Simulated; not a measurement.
`[CH3][GeH2][NH][SiH3]` + `C[SiH2]O` → `C[SiH2][O][GeH2][CH3]` + `N[SiH3]`  (ligand exchange at a Ge–N bond)

Program: an electronic-structure code. Geometries: PBE0-D4/def2-TZVP. ΔE: electronic, gas phase. CCSD(T)/CBS adds triple-zeta CCSD(T) − MP2 to the extrapolated MP2 energy (def2 sets, frozen cores). This one scheme is used for every species. DFT in def2-TZVPP. B3LYP here is the variant with VWN-RPA as its local correlation; programs differ in this. For Ge outer-core shells are correlated without core-valence functions, which leaves a few kJ/mol of doubt a bond. Scalar relativity is left out up to krypton. One conformer a species, not always the lowest.

`[CH3][GeH2][NH][SiH3]`:

```xyz
13

C    -1.719    0.367   -1.022
Ge   -0.966    0.227    0.768
N     0.598   -0.752    0.713
Si    2.080   -0.264    0.002
H    -1.935   -0.627   -1.414
H    -2.640    0.951   -1.006
H    -1.006    0.859   -1.686
H    -0.675    1.635    1.331
H    -1.904   -0.533    1.725
H     0.593   -1.578    1.291
H     2.664   -1.328   -0.862
H     1.779    0.931   -0.833
H     3.131    0.113    0.992
```

`C[SiH2]O`:

```xyz
9

C    -0.831    0.570   -0.601
Si    0.719   -0.249    0.031
O     0.692   -0.485    1.665
H    -0.752    0.749   -1.677
H    -0.994    1.531   -0.107
H    -1.711   -0.055   -0.432
H     1.901    0.614   -0.212
H     0.903   -1.548   -0.680
H     0.073   -1.128    2.012
```

`C[SiH2][O][GeH2][CH3]`:

Z-matrix (Å, degrees):
```
C
Si 1 1.866
H 1 1.094 2 111.2
H 1 1.093 2 111.1 3 120.7
H 1 1.094 2 110.4 3 -119.4
O 2 1.635 1 111.8 3 -62.8
H 2 1.493 1 108.7 3 59.1
H 2 1.487 1 110.0 3 178.0
Ge 6 1.780 2 133.3 1 64.1
C 9 1.942 6 107.6 2 -98.2
H 9 1.544 6 107.9 2 22.8
H 9 1.537 6 105.8 2 141.4
H 10 1.091 9 110.1 6 62.7
H 10 1.092 9 110.5 6 -177.1
H 10 1.091 9 109.7 6 -57.1
```

`N[SiH3]`:

```xyz
7

N     0.357    0.212   -0.983
Si   -0.161   -0.041    0.638
H    -0.301    0.542   -1.670
H     1.017   -0.425   -1.400
H    -0.894    1.174    1.078
H    -1.064   -1.210    0.861
H     1.048   -0.251    1.476
```

```json
{"level": "PBE-D4", "ΔE (kJ/mol)": "-28.7", "difference from CCSD(T)/CBS": "0.9"}
{"level": "r2SCAN-D4", "ΔE (kJ/mol)": "-32.8", "difference from CCSD(T)/CBS": "-3.2"}
{"level": "PBE0-D4", "ΔE (kJ/mol)": "-29.1", "difference from CCSD(T)/CBS": "0.5"}
{"level": "B3LYP-D4", "ΔE (kJ/mol)": "-33.9", "difference from CCSD(T)/CBS": "-4.3"}
{"level": "ωB97X-V", "ΔE (kJ/mol)": "-32.8", "difference from CCSD(T)/CBS": "-3.2"}
{"level": "ωB97M-V", "ΔE (kJ/mol)": "-31.5", "difference from CCSD(T)/CBS": "-1.9"}
{"level": "B2PLYP", "ΔE (kJ/mol)": "-33.1", "difference from CCSD(T)/CBS": "-3.5"}
{"level": "PBE", "ΔE (kJ/mol)": "-28.5", "difference from CCSD(T)/CBS": "1.1"}
{"level": "r2SCAN", "ΔE (kJ/mol)": "-32.5", "difference from CCSD(T)/CBS": "-2.9"}
{"level": "PBE0", "ΔE (kJ/mol)": "-28.7", "difference from CCSD(T)/CBS": "0.9"}
{"level": "B3LYP", "ΔE (kJ/mol)": "-33.8", "difference from CCSD(T)/CBS": "-4.2"}
{"level": "HF/def2-TZVPP", "ΔE (kJ/mol)": "-39.3", "difference from CCSD(T)/CBS": "-9.7"}
{"level": "MP2/def2-TZVPP", "ΔE (kJ/mol)": "-29.3", "difference from CCSD(T)/CBS": "0.3"}
{"level": "SCS-MP2/def2-TZVPP", "ΔE (kJ/mol)": "-31.9", "difference from CCSD(T)/CBS": "-2.3"}
{"level": "CCSD/def2-TZVPP", "ΔE (kJ/mol)": "-31.1", "difference from CCSD(T)/CBS": "-1.5"}
{"level": "CCSD(T)/def2-TZVPP", "ΔE (kJ/mol)": "-30.3", "difference from CCSD(T)/CBS": "-0.7"}
{"level": "HF/def2-QZVPP", "ΔE (kJ/mol)": "-40.3", "difference from CCSD(T)/CBS": "-10.7"}
{"level": "MP2/def2-QZVPP", "ΔE (kJ/mol)": "-29.2", "difference from CCSD(T)/CBS": "0.4"}
{"level": "SCS-MP2/def2-QZVPP", "ΔE (kJ/mol)": "-31.9", "difference from CCSD(T)/CBS": "-2.3"}
{"level": "HF/CBS(def2)", "ΔE (kJ/mol)": "-40.4", "difference from CCSD(T)/CBS": "-10.8"}
{"level": "MP2/CBS(def2)", "ΔE (kJ/mol)": "-28.6", "difference from CCSD(T)/CBS": "1.0"}
{"level": "CCSD/CBS(def2)", "ΔE (kJ/mol)": "-30.4", "difference from CCSD(T)/CBS": "-0.8"}
{"level": "CCSD(T)/CBS", "ΔE (kJ/mol)": "-29.6", "difference from CCSD(T)/CBS": "0"}
```

Largest T1 diagnostic among the species: 0.011.

In def2-TZVPP, CCSD(T) changes the Hartree–Fock value by +9.0 kJ/mol (the triples alone add +0.8 kJ/mol) and MP2 changes it by +10.0 kJ/mol.

CCSD(T)/CBS has its own doubt, a few kJ/mol and more with outer-core shells, so smaller differences from it don't rank the levels.

Wall times of runs on species here (7 to 15 atoms): PBE0-D4/def2-TZVPP single point (4 runs), 0.6 to 6 s each on 2 to 4 threads, plus one NVIDIA H100 GPU for one of the runs; B3LYP-D4/def2-TZVPP single point (4 runs), 0.85 to 5.5 s each on 2 to 4 threads, plus one NVIDIA H100 GPU for one of the runs; r2SCAN-D4/def2-TZVPP single point (4 runs), 1.2 to 11 s each on 2 to 4 threads, plus one NVIDIA H100 GPU for one of the runs; MP2/def2-QZVPP single point (2 runs), 11 to 17 s each on 2 to 4 threads, plus one NVIDIA H100 GPU for one of the runs; PBE0-D4/def2-TZVP relaxation (4 runs), 4 to 85 s each on 2 to 4 threads, plus one NVIDIA H100 GPU for one of the runs; PBE0-D4/def2-TZVP vibrational analysis (3 runs), 15 s to 2.1 min each on 2 to 4 threads. They ran on various AMD EPYC, Arm Neoverse and Intel Xeon processors (where recorded). Some hosts and some GPUs were shared with other jobs. The program was a development build.
